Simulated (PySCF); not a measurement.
# Functional dependence of a UV spectrum

Compound: C2H7FOSi2.
SMILES: `F/C=C/[SiH2]O[SiH3]`

Linear-response calculations in the def2-SVPD basis (PySCF; singlets by full response, triplets Tamm–Dancoff, core orbitals frozen in the response; HF means time-dependent Hartree–Fock). 'Strongest' is the level of largest summed f among the singlets computed (10 roots, of which the last may lack a degenerate partner); it can jump between rows when another state enters that window. S1 is the lowest singlet of each run and needn't be the same state throughout; f(S1) is that of one state. One conformer (not necessarily the lowest) at the PBE0-D3(BJ)/def2-SVP geometry, without solvent, vibrations or thermal averaging.

```csv
functional,kind,S1 (eV),f(S1),strongest (eV),T1 (eV),HOMO (eV),gap (eV),"ionisation energy, ΔSCF (eV)"
LDA,LDA,5.42,0.000,6.67,4.56,-6.78,5.18,9.86
B3LYP,"global hybrid, 20% exact exchange",6.28,0.000,6.93,4.33,-7.62,7.00,9.84
PBE0,"global hybrid, 25% exact exchange",6.46,0.000,7.06,4.27,-7.84,7.47,9.87
BHandHLYP,"global hybrid, 50% exact exchange",7.15,0.003,7.29,4.20,-8.91,9.42,9.96
CAM-B3LYP,range-separated hybrid,6.95,0.001,7.16,4.28,-9.18,9.82,10.08
wB97X-D,range-separated hybrid,7.05,0.001,7.20,4.41,-9.70,11.14,10.03
LC-wPBE,range-separated hybrid,7.28,0.383,7.28,4.14,-10.54,12.34,10.17
HF,Hartree–Fock,7.46,0.433,7.46,3.74,-10.50,12.82,not settled
```

What does PBE (GGA) give?

S1 (eV) 5.53, f(S1) 0.000, strongest (eV) 6.77, T1 (eV) 4.36, HOMO (eV) -6.64, gap (eV) 5.26, ionisation energy, ΔSCF (eV) 9.70. S1 runs from 5.42 eV (LDA) to 7.46 eV (HF), a spread of 2.04 eV, while the orbital gap spreads over 7.6 eV. Along PBE (0%), B3LYP (20%), PBE0 (25%), BHandHLYP (50%), HF (100%) S1 rises with the share of exact exchange. −ε(HOMO) comes closest to its own ΔSCF ionisation energy with wB97X-D (-0.34 eV) and misses most with LDA (-3.07 eV). 'Not settled' means that the ion's SCF failed to converge or may have ended in another state than the lowest.

Run times: 9 timed runs behind this (inputs of 13 atoms) needed 18 s to 2.9 min of wall time each (median 2 min), on one thread of Arm Neoverse V1. Of these: TDDFT HF/def2-SVPD, 18 s; TDDFT B3LYP/def2-SVPD, 1.7 min; TDDFT PBE0/def2-SVPD, 1.9 min; TDDFT LC-wPBE/def2-SVPD, 2.2 min; TDDFT wB97X-D/def2-SVPD, 2.5 min; TDDFT PBE/def2-SVPD, 2.9 min. The times give a sense of scale, and aren't a controlled comparison. The hosts were shared with other jobs.
